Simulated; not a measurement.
A nudged elastic band was laid between two geometries of BF2H + ClH (6 atoms, charge 0, multiplicity 1).

All numbers below come from RKS PBE0-D4/def2-SVP.

```json
{
  "movable images": "5",
  "climbing image": "yes",
  "spring": "5.0 eV/Å²",
  "optimiser": "quadratic models (default)",
  "start path": "through a guess of the saddle point",
  "force threshold": "0.05 eV/Å",
  "iteration limit": "60",
  "end points": "relaxed"
}
```

First end point:

```xyz
6
Properties=species:S:1:pos:R:3
B -0.009 0.382 -0.109
H -0.015 0.732 1.042
F 1.119 0.267 -0.773
F -1.134 0.200 -0.764
Cl 0.081 -2.477 0.978
H 0.087 -2.029 2.185
```

Last end point:

```xyz
6
Properties=species:S:1:pos:R:3
B 0.018 -0.592 -0.538
H 0.013 0.308 2.301
F 1.127 0.095 -0.657
F -1.132 0.029 -0.642
Cl 0.070 -2.313 -0.265
H 0.034 -0.451 2.360
```

Problem. Which bonds break or form, and what moves?

Solution. Bonds broken: B1–H2, Cl5–H6. Bonds formed: B1–Cl5, H2–H6. BF2H + ClH becomes BClF2 + H2.

Problem. What energy profile does the band end with?

Solution. The forces met the threshold. The highest image is number 3 of 0 to 6, 0.92 eV above the first end and 1.50 eV above the last; the last end lies 0.58 eV below the first. A vibrational analysis at the climbing image gives one clearly imaginary mode, 935i cm⁻¹: a first-order saddle point. The orbitals stay closed-shell, which can raise the energy where a bond breaks towards radicals; this wasn't checked here.

```csv
image,path coordinate (Å),energy (eV),B1–H2 (Å),Cl5–H6 (Å),B1–Cl5 (Å)
0,0.00,0.00,1.20,1.29,3.06
1,0.62,0.04,1.21,1.29,2.96
2,1.23,0.24,1.21,1.30,2.64
3,1.85,0.92,1.32,1.54,2.10
4,2.50,-0.12,1.81,2.13,1.80
5,3.16,-0.53,2.40,2.72,1.75
6,3.81,-0.58,2.98,3.22,1.74
```

Problem. What is the geometry of the highest image?

Solution. 
```xyz
6
Properties=species:S:1:pos:R:3
B 0.012 -0.191 0.102
H 0.007 0.191 1.369
F 1.154 0.118 -0.489
F -1.152 0.054 -0.478
Cl 0.071 -2.217 0.646
H 0.037 -0.879 1.409
```

Problem. What are the harmonic wavenumbers there?

Solution. 935i, 247, 298, 517, 731, 845, 1093, 1099, 1409, 1464, 1681, 2178 cm⁻¹.

The run took 2.9 min on 1 thread of AMD EPYC 7B13 (Zen 3) (shared host), peak memory 0.15 GiB.
